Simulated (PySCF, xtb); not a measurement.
C3H4N2, SMILES c1c[nH]cn1.

xtb with GFN2-xTB at its own geometry gives an orbital gap of 4.71 eV and a dipole moment of 3.87 D.

The structure is a stationary point at r2SCAN-D4/def2-SVP.

Problem. What does PySCF with PBE/def2-TZVP give? (The exact figures need the calculation; the answer reports its results.)

Solution. gap 5.22 eV (levels -5.63 and -0.40 eV), dipole 3.69 D.
